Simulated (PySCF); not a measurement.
In(Cl)2(OH)(OH2) (Cl2H3InO2), SMILES O.[OH][In]([Cl])[Cl] (of its parts, which are bonded in the computed structure), neutral, multiplicity 1.

Coordinates come from a B3LYP-D3(BJ)/def2-SVP optimisation. The structure was generated by enumeration; whether it is a known compound was not checked. The def2 effective core potentials stand for the cores of In; spin–orbit coupling is left out. The values are those of a single conformer.

All values below come from TDDFT-LC-ωPBE/def2-SVPD run with PySCF.

Vertical excitations. Gas-phase values at a fixed geometry.

| state | energy (eV) | λ (nm) | f | main pairs |
|---|---|---|---|---|
| S1 | 6.12 | 202 | 0.005 | HOMO→LUMO 50 %, HOMO−3→LUMO 23 %, HOMO−1→LUMO 8 % |
| S2 | 6.22 | 199 | 0.007 | HOMO−3→LUMO 42 %, HOMO−2→LUMO 38 % |
| S3 | 6.27 | 198 | 0.062 | HOMO−2→LUMO 39 %, HOMO−3→LUMO 18 %, HOMO→LUMO 14 %, HOMO−1→LUMO 12 % |
| S4 | 6.31 | 196 | 0.086 | HOMO−1→LUMO 61 %, HOMO→LUMO 17 % |
| S5 | 6.50 | 191 | 0.071 | HOMO−4→LUMO 81 % |
| S6 | 7.34 | 169 | 0.163 | HOMO−5→LUMO 75 % |
| S7 | 7.81 | 159 | 0.253 | HOMO−6→LUMO 64 % |
| S8 | 8.36 | 148 | 0.001 | HOMO−1→LUMO+2 29 %, HOMO→LUMO+2 20 %, HOMO−1→LUMO+1 18 %, HOMO→LUMO+1 13 % |
| S9 | 8.38 | 148 | 0.002 | HOMO→LUMO+1 23 %, HOMO→LUMO+2 23 %, HOMO−1→LUMO+2 17 %, HOMO−1→LUMO+1 17 % |
| S10 | 8.52 | 145 | 0.002 | HOMO−3→LUMO+2 48 %, HOMO−7→LUMO 18 % |
| T1 | 5.63 | 220 | 0 | HOMO−1→LUMO 74 % |
| T2 | 5.68 | 218 | 0 | HOMO→LUMO 39 %, HOMO−3→LUMO 28 %, HOMO−2→LUMO 13 % |
| T3 | 5.71 | 217 | 0 | HOMO→LUMO 37 %, HOMO−3→LUMO 35 %, HOMO−1→LUMO 7 % |
| T4 | 5.81 | 213 | 0 | HOMO−2→LUMO 56 %, HOMO−3→LUMO 19 % |
Triplets are in the Tamm–Dancoff approximation, which puts them higher than full response would, so one can lie above its singlet here.
